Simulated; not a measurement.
Reactions of C2H6BFO, SMILES `COCBF`.

Gas-phase electronic energies from the program, PBE0-D4/def2-TZVP geometries. CCSD(T)/CBS adds triple-zeta CCSD(T) − MP2 to the extrapolated MP2 energy (def2 sets, frozen cores). This one scheme is used for every species. Double bonds are as drawn, so ΔE can hold a change between cis and trans. Functionals use def2-TZVPP. Elements past krypton have def2 core potentials. For Cd, I, Y outer-core shells are correlated without core-valence functions, which leaves a few kJ/mol of doubt a bond. One conformer a species, not always the lowest.

| reaction | ωB97X-V (kJ/mol) | r2SCAN-D4 (kJ/mol) | MP2/CBS(def2) (kJ/mol) | B2PLYP (kJ/mol) | CCSD(T)/CBS(def2) (kJ/mol) |
| --- | --- | --- | --- | --- | --- |
| `COCBF` + `[OH][Cd][Cl]` → `C[O][Cd][Cl]` + `OCBF` | 18 | 16 | 22 | 17 | 20 |
| `COCBF` + H₂ → `CBF` + CH₃OH | -112 | -113 | -120 | -119 | -118 |
| `COCBF` + `[AlH2][CH]1N[SiH2]1` → `FBC1N[SiH2]1` + `CO[CH2][AlH2]` | -8 | -8 | -8 | -9 | -7 |
| `COCBF` + `CC(F)F` → `CC(F)BF` + `COCF` | 11 | 14 | 11 | 10 | 10 |
| `COCBF` + `CC(O)(F)F` → `COC(C)(F)F` + `OCBF` | 13 | 12 | 12 | 14 | 11 |
| `COCBF` + `[CH3][Y]([OH])[F]` → `CBCOC` + `[OH][Y]([F])[F]` | -130 | -129 | -132 | -125 | -126 |
| `COCBF` + `F/C=C(\F)C(F)F` → `BCOC` + `F/C=C(\F)C(F)(F)F` | 167 | 165 | 180 | 176 | 176 |
| `COCBF` + `B[SiH2]OC` → `B[SiH2]OBF` + `CCOC` | -215 | -221 | -230 | -223 | -223 |
| `COCBF` + `[AlH2][CH2]CI` → `FBC[CH2][AlH2]` + `COCI` | -10 | -23 | -16 | -13 | -13 |
| `COCBF` + H₂ → `BF` + dimethyl ether | -20 | -14 | -20 | -26 | -21 |

Largest T1 diagnostic: 0.016, for `C[O][Cd][Cl]`.

Wall-clock times of runs on species here (2 to 14 atoms): PBE0-D4/def2-TZVPP single point (29 runs), 0.05 to 4.3 s each on 2 to 8 threads; CCSD(T)/def2-TZVPP single point (29 runs), 0.1 s to 7.8 min each on 2 to 8 threads, plus one NVIDIA H100 GPU for 2 of the runs. They ran on various AMD EPYC and Arm Neoverse processors (where recorded). Some hosts and some GPUs were shared with other jobs. The program was a development build.
